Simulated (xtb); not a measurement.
xtb input (GFN2-xTB):

```bash
xtb mol.xyz --gfn 2 --sp --chrg -1 --uhf 0
```
mol.xyz:
```
2

Cd    -0.00000000    -0.00000000    -0.03670422
H      0.00000000     0.00000000     1.76180242
```

Output:

```
           -------------------------------------------------
          |                Calculation Setup                |
           -------------------------------------------------

           -------------------------------------------------
          |                 G F N 2 - x T B                 |
           -------------------------------------------------

        Reference                      10.1021/acs.jctc.8b01176
      * Hamiltonian:
        H0-scaling (s, p, d)           1.850000    2.230000    2.230000
        zeta-weighting                 0.500000
      * Dispersion:
        s8                             2.700000
        a1                             0.520000
        a2                             5.000000
        s9                             5.000000
      * Repulsion:
        kExp                           1.500000    1.000000
        rExp                           1.000000
      * Coulomb:
        alpha                          2.000000
        third order                    shell-resolved
        anisotropic                    true
        a3                             3.000000
        a5                             4.000000
        cn-shift                       1.200000
        cn-exp                         4.000000
        max-rad                        5.000000

          ...................................................
          :                      SETUP                      :
          :.................................................:
          :  # basis functions                   5          :
          :  # atomic orbitals                   5          :
          :  # shells                            3          :
          :  # electrons                         4          :
          :  max. iterations                   250          :
          :  Hamiltonian                  GFN2-xTB          :
          :  restarted?                      false          :
          :  GBSA solvation                  false          :
          :  PC potential                    false          :
          :  electronic temp.          300.0000000     K    :
          :  accuracy                    1.0000000          :
          :  -> integral cutoff          0.2500000E+02      :
          :  -> integral neglect         0.1000000E-07      :
          :  -> SCF convergence          0.1000000E-05 Eh   :
          :  -> wf. convergence          0.1000000E-03 e    :
          :  Broyden damping             0.4000000          :
          :  net charge                         -1          :
          :  unpaired electrons                  0          :
          ...................................................

 iter      E             dE          RMSdq      gap      omega  full diag
   1     -1.1220906 -0.112209E+01  0.214E+01    7.67       0.0  T
   2     -1.1249961 -0.290556E-02  0.179E+01    6.15       1.0  T
   3     -1.1236162  0.137991E-02  0.768E+00    4.92       1.0  T
   4     -1.1257454 -0.212914E-02  0.434E+00    5.13       1.0  T
   5     -1.1258429 -0.974880E-04  0.713E-01    4.98       1.0  T
   6     -1.1258431 -0.236391E-06  0.398E-01    4.98       1.0  T
   7     -1.1258434 -0.287196E-06  0.952E-02    4.98       1.0  T
   8     -1.1258434 -0.179094E-07  0.656E-03    4.98      10.8  T
   9     -1.1258434 -0.560170E-10  0.946E-04    4.98      74.8  T
  10     -1.1258434 -0.704103E-12  0.837E-05    4.98     844.5  T

   *** convergence criteria satisfied after 10 iterations ***

         #    Occupation            Energy/Eh            Energy/eV
      -------------------------------------------------------------
         1        2.0000           -0.1107161              -3.0127
         2        2.0000            0.0583379               1.5875 (HOMO)
         3                          0.2411853               6.5630 (LUMO)
         4                          0.2411853               6.5630
         5                          0.5824702              15.8498
      -------------------------------------------------------------
                  HL-Gap            0.1828475 Eh            4.9755 eV
             Fermi-level            0.1497616 Eh            4.0752 eV

 SCC (total)                   0 d,  0 h,  0 min,  0.002 sec
 SCC setup                      ...        0 min,  0.000 sec (  6.517%)
 Dispersion                     ...        0 min,  0.000 sec (  3.908%)
 classical contributions        ...        0 min,  0.000 sec (  1.268%)
 integral evaluation            ...        0 min,  0.000 sec (  6.328%)
 iterations                     ...        0 min,  0.001 sec ( 65.618%)
 molecular gradient             ...        0 min,  0.000 sec (  8.138%)
 printout                       ...        0 min,  0.000 sec (  7.373%)

         :::::::::::::::::::::::::::::::::::::::::::::::::::::
         ::                     SUMMARY                     ::
         :::::::::::::::::::::::::::::::::::::::::::::::::::::
         :: total energy              -1.124811855969 Eh    ::
         :: gradient norm              0.119622680579 Eh/a0 ::
         :: HOMO-LUMO gap              4.975533031769 eV    ::
         ::.................................................::
         :: SCC energy                -1.125843400171 Eh    ::
         :: -> isotropic ES            0.165219205690 Eh    ::
         :: -> anisotropic ES         -0.001650918326 Eh    ::
         :: -> anisotropic XC          0.001209114439 Eh    ::
         :: -> dispersion             -0.005432805357 Eh    ::
         :: repulsion energy           0.001031544202 Eh    ::
         :: add. restraining           0.000000000000 Eh    ::
         :: total charge              -1.000000000000 e     ::
         :::::::::::::::::::::::::::::::::::::::::::::::::::::

           -------------------------------------------------
          |                Property Printout                |
           -------------------------------------------------

    * Orbital Energies and Occupations

         #    Occupation            Energy/Eh            Energy/eV
      -------------------------------------------------------------
         1        2.0000           -0.1107161              -3.0127
         2        2.0000            0.0583379               1.5875 (HOMO)
         3                          0.2411853               6.5630 (LUMO)
         4                          0.2411853               6.5630
         5                          0.5824702              15.8498
      -------------------------------------------------------------
                  HL-Gap            0.1828475 Eh            4.9755 eV
             Fermi-level            0.1497616 Eh            4.0752 eV

     #   Z          covCN         q      C6AA      α(0)
     1  48 Cd       0.831    -0.237   417.921    46.673
     2   1 H        0.831    -0.763   938.797    48.056

 Mol. C6AA /au·bohr⁶  :       2554.178115
 Mol. C8AA /au·bohr⁸  :      90684.974294
 Mol. α(0) /au        :         94.728407

Wiberg/Mayer (AO) data.
largest (>0.10) Wiberg bond orders for each atom

 ---------------------------------------------------------------------------
     #   Z sym  total        # sym  WBO       # sym  WBO       # sym  WBO
 ---------------------------------------------------------------------------
     1  48 Cd   0.417 --     2 H    0.417
     2   1 H    0.417 --     1 Cd   0.417
 ---------------------------------------------------------------------------

Topologies differ in total number of bonds
Writing topology from bond orders to xtbtopo.mol

molecular dipole:
                 x           y           z       tot (Debye)
 q only:        0.000       0.000      -2.525
   full:        0.000       0.000      -1.377       3.501
molecular quadrupole (traceless):
                xx          xy          yy          xz          yz          zz
Note: The following floating-point exceptions are signalling: IEEE_DENORMAL
normal termination of xtb
 q only:        4.231       0.000       4.231       0.000       0.000      -8.462
  q+dip:        4.711       0.000       4.711      -0.000      -0.000      -9.422
   full:        6.321      -0.000       6.321      -0.000      -0.000     -12.642

           -------------------------------------------------
          | TOTAL ENERGY               -1.124811855969 Eh   |
          | GRADIENT NORM               0.119622680579 Eh/α |
          | HOMO-LUMO GAP               4.975533031769 eV   |
           -------------------------------------------------

------------------------------------------------------------------------
------------------------------------------------------------------------
 total:
 SCF:
```

This state (charge -1, singlet) is run at the relaxed geometry of the species with charge 0 and multiplicity 2.
